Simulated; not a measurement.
Singlet and triplet states: CXY, Y = hydroxy. All species are isolated molecules in the gas phase. Strings in code marks are SMILES.

Quantity: adiabatic spin-state energy, in eV. Some species have an unstable restricted or a spin-contaminated DFT solution; their geometries come from it and their DFT energies are left out. Coupled cluster starts from unrestricted HF for open shells and from restricted HF for singlets.

Starting species: `C=C[C]O` (neutral, multiplicity 1), in its planar conformer with the O–H bond cis to the vinyl group (C–C–O–H syn). Species formed or compared: `C=C[C]O`: multiplicity 3 minus multiplicity 1 (neutral, multiplicity 3), with this geometry (Å):…

```xyz
8

C     -1.4142     0.1576     0.2844
C     -0.2467    -0.3135    -0.2704
C      0.9692     0.3146    -0.2201
O      2.1437    -0.1291    -0.6543
H     -1.4415     1.0993     0.8176
H     -2.3338    -0.4028     0.1916
H     -0.2585    -1.2674    -0.8014
H      2.5818     0.5414    -1.1913
```

Task: What adiabatic spin-state energy does frozen-core SC-NEVPT2@CASSCF(2e,2o)/cc-pVTZ // PBE0-D3(BJ)/def2-TZVP give?

Result: 0.84 eV.
